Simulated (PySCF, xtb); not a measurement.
Se(F)(SMe) (CH3FSSe), SMILES F[Se]SC.

Geometry: PBE-D3(BJ)/def2-SVP. One conformer was computed; it need not be the lowest.

Calculation: C-PCM-M06-2X/def2-SVP (PySCF).

The values are the electrostatic part of the solvation free energy, E(continuum) − E(gas) at the gas-phase geometry, in a cavity of scaled van der Waals radii (PySCF's table); cavitation and dispersion terms are not included. In vacuum the orbital gap is 7.56 eV. The dipole moment in vacuum is 2.92 D.

Computed values in water (ε = 78.36), N,N-dimethylformamide (ε = 37.22), diethylether (ε = 4.24):
```
solvent                    ε  ΔG(elec) (kcal/mol)  dipole (D)  gap (eV)
---------------------  -----  -------------------  ----------  --------
water                  78.36                 -4.3        3.75      7.56
N,N-dimethylformamide  37.22                 -4.2        3.73      7.56
diethylether            4.24                 -3.2        3.52      7.56
```

For comparison, GFN2-xTB/ALPB(water) (xtb, at the GFN2-xTB geometry, all terms of that model) gives -2.3 kcal/mol.
